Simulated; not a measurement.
The numbers below are computed, except where a source is named.
Species: the calcium ion Ca4+. Configuration: [Ne] 3s2 3p4 (the NIST ground configuration). Level of theory: scalar-relativistic Kohn-Sham, PBEsol, spin-polarised, spherical densities, finite nucleus; open shells are filled with parallel spins first; Fermi nuclear charge, rms radius 3.4776 fm (a radial shooting solver on a logarithmic mesh with Libxc functionals).

Normalised radial functions P(r) = r R(r), r in bohr:

| r | 3s up | 3d down |
|---|---|---|
| 0.006479 | 0.1123 | 0.0000 |
| 0.008237 | 0.1372 | 0.0000 |
| 0.01047 | 0.1660 | 0.0001 |
| 0.01331 | 0.1981 | 0.0001 |
| 0.01692 | 0.2322 | 0.0002 |
| 0.02151 | 0.2657 | 0.0004 |
| 0.02735 | 0.2944 | 0.0009 |
| 0.03477 | 0.3116 | 0.0017 |
| 0.04384 | 0.3091 | 0.0032 |
| 0.05574 | 0.2761 | 0.0061 |
| 0.07085 | 0.2013 | 0.0114 |
| 0.09007 | 0.0776 | 0.0210 |
| 0.1145 | -0.0921 | 0.0375 |
| 0.1456 | -0.2876 | 0.0652 |
| 0.1851 | -0.4658 | 0.1094 |
| 0.2352 | -0.5625 | 0.1762 |
| 0.2967 | -0.5146 | 0.2670 |
| 0.3771 | -0.2794 | 0.3894 |
| 0.4794 | 0.1216 | 0.5339 |
| 0.6095 | 0.5840 | 0.6826 |
| 0.7748 | 0.9496 | 0.8069 |
| 0.985 | 1.0744 | 0.8686 |
| 1.252 | 0.9242 | 0.8342 |
| 1.592 | 0.6070 | 0.6978 |
| 2.007 | 0.3047 | 0.5017 |
| 2.552 | 0.1068 | 0.2922 |
| 3.244 | 0.0246 | 0.1302 |
| 4.124 | 0.0034 | 0.0411 |

3s up: eigenvalue -98.775 eV, 2 radial nodes at r = 0.101, 0.449 bohr, <r> = 1.09 bohr, 90 % of the charge inside 1.62 bohr. 3d down (empty): eigenvalue -46.010 eV, 0 radial nodes, <r> = 1.31 bohr, 90 % of the charge inside 2.10 bohr.

Time and hardware: the calculation behind this took 0.11 s (wall time) on one thread (processor not recorded).
